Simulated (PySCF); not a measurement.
biphenylene (C12H8), SMILES c12c(-c3ccccc-23)cccc1. Heavy atoms are numbered as in [cH:1]1[cH:2][cH:3][c:4]2[c:5]([cH:6]1)-[c:7]1[cH:8][cH:9][cH:10][cH:11][c:12]1-2. Hydrogens are named by the atom that carries them.

Geometry optimised at B3LYP-D3(BJ)/def2-SVP.

Computed with PBE/def2-SVP in PySCF.

ESP charges are fitted to the potential on shells at 1.4 to 2.0 van der Waals radii. Atomic charges (e), one atom of each kind:

```
atom     meta-Löwdin    IAO  ESP fit  Mulliken
-------  -----------  -----  -------  --------
C1 (CH)        -0.10  -0.14    -0.15      0.01
C3 (CH)        -0.12      ?    -0.15     -0.09
C4              0.01   0.01     0.03      0.10
H on C1         0.11      ?     0.13      0.00
H on C3         0.11      ?     0.13     -0.02
```

### Question
Complete the blanks. (Estimate from the structure and the level; the computed values follow.)

### Answer

- C3 (CH), IAO: -0.16
- H on C1, IAO: 0.15
- H on C3, IAO: 0.15

Computed Mayer and Wiberg (Löwdin basis) orders of the bonds:
| bond | Mayer | Wiberg |
|---|---|---|
| C1–C2 | 1.48 | 1.54 |
| C2–C3 | 1.26 | 1.36 |
| C3–C4 | 1.46 | 1.53 |
| C4–C5 | 1.23 | 1.25 |
| C1–C6 | 1.26 | 1.36 |
| C5–C6 | 1.46 | 1.53 |
| C5–C7 | 0.88 | 1.01 |
| C7–C8 | 1.46 | 1.53 |
| C8–C9 | 1.26 | 1.36 |
| C9–C10 | 1.48 | 1.54 |
| C10–C11 | 1.26 | 1.36 |
| C4–C12 | 0.88 | 1.01 |
| C7–C12 | 1.23 | 1.25 |
| C11–C12 | 1.46 | 1.53 |
